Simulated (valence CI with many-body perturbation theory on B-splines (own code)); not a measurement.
## E1 line list for Cn¹⁰⁷⁺

Calculated by configuration interaction combined with many-body perturbation theory (CI+MBPT): three valence electrons over a frozen Dirac-Fock core [He], a basis of 11 s, 11 p, 9 d, 7 f, 5 g, 2 h, 1 i functions for each j, with the one-electron correlation potential Σ1 (screened to all orders), the two-electron term Σ2, the three-electron term Σ3, Breit, model QED; selected single and double excitations, second order for the rest (own B-spline code, finite nucleus).

No measured spectrum was set against this ion. As an estimate, large intervals hold to a few tenths of a per cent, small ones and those within an open d or f shell to about a per cent. The start configuration was taken from a lighter ion of the sequence.

Lines 51 to 100 of 296 in falling wavelength, among levels below 360940 × 10³ cm⁻¹, chosen from the strongest by gf and those to the six lowest levels. Wavelengths and rates use the calculated energies. Electric multipoles are in the length gauge, E1 and E2 with the static RPA response of the core. Weak lines are less certain than strong ones. Lines between different terms over intervals too small for the method are left out, as are lines whose strength nearly cancels. The highest levels of a list are the least certain.

Levels are named by their leading jj configuration (3d3/2^4 stands for four electrons in 3d with j = 3/2), which in mixed levels can hold well under half, so a name can repeat and another be missing. Letters in brackets count levels of one name in rising energy.

| λ vac (Å) | Upper | Lower | A (s⁻¹) | S (a.u.) with core polarisation | S without |
| --- | --- | --- | --- | --- | --- |
| 8.548 | (2s 2p1/2 4p3/2) J=5/2 | (2s 2p1/2 4s) J=3/2 | 3.07e+13 | 5.68e-02 | 5.68e-02 |
| 8.460 | (2s 2p3/2 3p1/2) J=3/2 [b] | (2s 2p1/2 4s) J=3/2 | 6.22e+12 | 7.43e-03 | 7.43e-03 |
| 8.460 | (2s^2 4d5/2) J=5/2 | (2s 2p1/2 4s) J=3/2 | 5.81e+12 | 1.04e-02 | 1.04e-02 |
| 8.403 | (2s 2p1/2 4p3/2) J=3/2 [b] | (2s 2p1/2 4s) J=1/2 [a] | 5.18e+12 | 6.07e-03 | 6.07e-03 |
| 8.221 | (2s 2p3/2 3s) J=3/2 [a] | (2s^2 4s) J=1/2 | 5.21e+12 | 5.72e-03 | 5.72e-03 |
| 3.659 | (2s 2p1/2 3d3/2) J=3/2 [b] | (2s 2p1/2 3p1/2) J=1/2 [b] | 5.64e+13 | 5.46e-03 | 5.46e-03 |
| 3.651 | (2s 2p1/2 3d3/2) J=1/2 | (2s 2p1/2 3p1/2) J=1/2 [b] | 7.70e+13 | 3.70e-03 | 3.70e-03 |
| 3.581 | (2s 2p1/2 3p3/2) J=3/2 [b] | (2s 2p1/2 3s) J=1/2 [b] | 7.41e+13 | 6.72e-03 | 6.72e-03 |
| 3.576 | (2s 2p1/2 3p3/2) J=1/2 | (2s 2p1/2 3s) J=1/2 [b] | 1.09e+14 | 4.91e-03 | 4.91e-03 |
| 3.570 | (2s^2 3d3/2) J=3/2 | (2s^2 3p1/2) J=1/2 | 9.96e+13 | 8.94e-03 | 8.94e-03 |
| 3.569 | (2p1/2^2 3d3/2) J=3/2 | (2p1/2^2 3p1/2) J=1/2 | 1.07e+14 | 9.58e-03 | 9.58e-03 |
| 3.553 | (2s 2p1/2 3d3/2) J=3/2 [a] | (2s 2p1/2 3p1/2) J=1/2 [a] | 1.01e+14 | 8.97e-03 | 8.97e-03 |
| 3.547 | (2s 2p1/2 3d3/2) J=5/2 | (2s 2p1/2 3p1/2) J=3/2 | 1.07e+14 | 1.42e-02 | 1.42e-02 |
| 3.540 | (2p1/2^2 3p3/2) J=3/2 | (2p1/2^2 3s) J=1/2 | 1.48e+14 | 1.29e-02 | 1.29e-02 |
| 3.527 | (2s 2p1/2 3d3/2) J=3/2 [b] | (2s 2p1/2 3p1/2) J=3/2 | 4.66e+13 | 4.03e-03 | 4.03e-03 |
| 3.513 | (2s 2p1/2 3p3/2) J=3/2 [a] | (2s 2p1/2 3s) J=1/2 [a] | 1.36e+14 | 1.17e-02 | 1.17e-02 |
| 3.511 | (2s^2 3p3/2) J=3/2 | (2s^2 3s) J=1/2 | 1.53e+14 | 1.31e-02 | 1.31e-02 |
| 3.511 | (2s 2p1/2 3p3/2) J=5/2 | (2s 2p1/2 3s) J=3/2 | 1.53e+14 | 1.96e-02 | 1.96e-02 |
| 3.497 | (2s 2p1/2 3p3/2) J=3/2 [b] | (2s 2p1/2 3s) J=3/2 | 6.85e+13 | 5.78e-03 | 5.78e-03 |
| 1.830 | (2p1/2^2 4p1/2) J=1/2 | (2p1/2^2 3d3/2) J=3/2 | 2.30e+14 | 1.39e-03 | 1.39e-03 |
| 1.829 | (2s 2p1/2 4p1/2) J=1/2 [a] | (2s 2p1/2 3d3/2) J=3/2 [a] | 2.23e+14 | 1.35e-03 | 1.35e-03 |
| 1.829 | (2s 2p1/2 4p1/2) J=3/2 | (2s 2p1/2 3d3/2) J=5/2 | 1.72e+14 | 2.08e-03 | 2.08e-03 |
| 1.828 | (2s^2 4p1/2) J=1/2 | (2s^2 3d3/2) J=3/2 | 2.27e+14 | 1.37e-03 | 1.37e-03 |
| 1.824 | (2s 2p1/2 4s) J=3/2 | (2s 2p1/2 3p3/2) J=3/2 [b] | 1.30e+14 | 1.55e-03 | 1.55e-03 |
| 1.822 | (2p1/2^2 4s) J=1/2 | (2p1/2^2 3p3/2) J=3/2 | 5.93e+14 | 3.54e-03 | 3.54e-03 |
| 1.821 | (2s 2p1/2 4s) J=1/2 [a] | (2s 2p1/2 3p3/2) J=3/2 [a] | 5.83e+14 | 3.47e-03 | 3.47e-03 |
| 1.820 | (2s 2p1/2 4s) J=1/2 [b] | (2s 2p1/2 3p3/2) J=1/2 | 2.52e+14 | 1.50e-03 | 1.50e-03 |
| 1.820 | (2s 2p1/2 4s) J=3/2 | (2s 2p1/2 3p3/2) J=5/2 | 4.50e+14 | 5.35e-03 | 5.35e-03 |
| 1.819 | (2s^2 4s) J=1/2 | (2s^2 3p3/2) J=3/2 | 6.01e+14 | 3.57e-03 | 3.57e-03 |
| 1.818 | (2s 2p1/2 4s) J=1/2 [b] | (2s 2p1/2 3p3/2) J=3/2 [b] | 3.35e+14 | 1.99e-03 | 1.99e-03 |
| 1.587 | (2p1/2^2 4f5/2) J=5/2 | (2p1/2^2 3d5/2) J=5/2 | 1.21e+14 | 1.43e-03 | 1.43e-03 |
| 1.587 | (2s 2p1/2 4f5/2) J=5/2 [b] | (2s 2p1/2 3d5/2) J=5/2 [b] | 8.39e+13 | 9.93e-04 | 9.93e-04 |
| 1.585 | (2s 2p1/2 4f5/2) J=5/2 [a] | (2s 2p1/2 3d5/2) J=5/2 [a] | 1.13e+14 | 1.33e-03 | 1.33e-03 |
| 1.584 | (2s 2p1/2 4f5/2) J=7/2 | (2s 2p1/2 3d5/2) J=7/2 | 1.11e+14 | 1.74e-03 | 1.74e-03 |
| 1.568 | (2s 2p1/2 4f7/2) J=7/2 [a] | (2s 2p1/2 3d5/2) J=5/2 [b] | 1.04e+14 | 1.58e-03 | 1.58e-03 |
| 1.561 | (2s 2p1/2 4f7/2) J=5/2 | (2s 2p1/2 3d5/2) J=3/2 | 1.64e+15 | 1.85e-02 | 1.85e-02 |
| 1.560 | (2p1/2^2 4f7/2) J=7/2 | (2p1/2^2 3d5/2) J=5/2 | 1.86e+15 | 2.79e-02 | 2.79e-02 |
| 1.560 | (2s 2p1/2 4f7/2) J=7/2 [b] | (2s 2p1/2 3d5/2) J=5/2 [b] | 1.61e+15 | 2.42e-02 | 2.42e-02 |
| 1.560 | (2s 2p1/2 4f7/2) J=5/2 | (2s 2p1/2 3d5/2) J=5/2 [b] | 1.90e+14 | 2.13e-03 | 2.13e-03 |
| 1.558 | (2s 2p1/2 4f7/2) J=7/2 [a] | (2s 2p1/2 3d5/2) J=5/2 [a] | 1.75e+15 | 2.62e-02 | 2.62e-02 |
| 1.557 | (2s^2 4f7/2) J=7/2 | (2s^2 3d5/2) J=5/2 | 1.85e+15 | 2.76e-02 | 2.76e-02 |
| 1.557 | (2s 2p1/2 4f7/2) J=9/2 | (2s 2p1/2 3d5/2) J=7/2 | 1.85e+15 | 3.45e-02 | 3.45e-02 |
| 1.557 | (2s 2p1/2 4f7/2) J=7/2 [b] | (2s 2p1/2 3d5/2) J=7/2 | 1.53e+14 | 2.29e-03 | 2.29e-03 |
| 1.550 | (2s 2p1/2 4f7/2) J=7/2 [b] | (2s 2p1/2 3d5/2) J=5/2 [a] | 9.38e+13 | 1.38e-03 | 1.38e-03 |
| 1.499 | (2p1/2^2 4d3/2) J=3/2 | (2p1/2^2 3p3/2) J=3/2 | 1.75e+14 | 1.16e-03 | 1.16e-03 |
| 1.496 | (2s 2p1/2 4d3/2) J=3/2 [a] | (2s 2p1/2 3p3/2) J=3/2 [a] | 1.65e+14 | 1.09e-03 | 1.09e-03 |
| 1.494 | (2s^2 4d3/2) J=3/2 | (2s^2 3p3/2) J=3/2 | 1.75e+14 | 1.15e-03 | 1.15e-03 |
| 1.464 | (2s 2p1/2 4f5/2) J=5/2 [a] | (2s 2p1/2 3d3/2) J=3/2 [b] | 1.43e+14 | 1.33e-03 | 1.33e-03 |
| 1.458 | (2s 2p1/2 4f5/2) J=3/2 | (2s 2p1/2 3d3/2) J=1/2 | 1.41e+15 | 8.66e-03 | 8.66e-03 |
| 1.457 | (2s 2p1/2 4f5/2) J=5/2 [b] | (2s 2p1/2 3d3/2) J=3/2 [b] | 1.45e+15 | 1.33e-02 | 1.33e-02 |

The run behind this took 3.2 min of wall time on one thread of Intel Xeon Platinum 8259CL (Skylake/Cascade Lake). The host was shared with other jobs, which can slow a run.
